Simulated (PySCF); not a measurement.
Mapped SMILES: `[F:1][C:2]([F:3])([F:4])[O:5][C:6]1([O:7][SiH3:8])[CH2:9][CH2:10]1`. Hydrogens are named by the atom that carries them.

Level of theory: NMR shieldings at PBE0/pcSseg-1/GIAO, coordinates at the GFN2-xTB level, in PySCF 2.14 (fast rotation and ring inversion assumed for equivalent nuclei, no relativistic terms, one computed conformer, no solvent).

Chemical shifts δ = σref − σ; TMS for $^{13}$C, $^{1}$H, $^{29}$Si; CFCl3 for $^{19}$F; $^{17}$O vs H2O, all at this level.

| atoms | nucleus | count | Hirshfeld charge | δ (ppm) |
| --- | --- | --- | --- | --- |
| Si8 | $^{29}$Si | 1 | 0.38 | -35.7 |
| Ha(C9)/Hb(C10) | $^{1}$H | 2 | 0.05 | 1.30 |
| F1/F3/F4 | $^{19}$F | 3 | -0.10 | -69.9 |
| C2 | $^{13}$C | 1 | 0.31 | ? |
| H(Si8) | $^{1}$H | 3 | -0.07 | 4.93 |
| O5 | $^{17}$O | 1 | -0.13 | 155.9 |
| C9/C10 | $^{13}$C | 2 | -0.10 | ? |
| Hb(C9)/Ha(C10) | $^{1}$H | 2 | 0.06 | ? |
| O7 | $^{17}$O | 1 | -0.21 | 61.5 |
| C6 | $^{13}$C | 1 | 0.14 | 90.9 |

Question: Estimate the values marked ?.

Answer: 
- C2: 132.1 ppm, CF3 carbon; 4 electronegative neighbours deshield it
- C9/C10: 16.4 ppm, three-membered-ring carbon; carbons of three-membered rings are unusually shielded
- Hb(C9)/Ha(C10): 1.16 ppm, hydrogen on a three-membered-ring carbon; cyclopropane-type protons are shielded by the ring

Shifts are as computed. Against solution values, carbons near 30 ppm lie about +3 ppm off and those near 130 ppm about +5 ppm. Of 1211 compounds with measured shifts, 218 miss one by over three times the rms of a fit or turn the order of signals round; such compounds aren't used in these exercises. Unscaled 19F shifts against computed CFCl3 carry errors that often reach 10 to 50 ppm. Experimental scales use liquid or dissolved standards, which lie at an offset from isolated H2O (liquid H2O: subtract about 36 ppm).

Run time: the PBE0/pcSseg-1 NMR shielding run behind this (17 atoms in its input) took 51 s (wall time) on one thread of Arm Neoverse V1, with a peak memory of 0.94 GiB. The host was shared, so the time is rough.
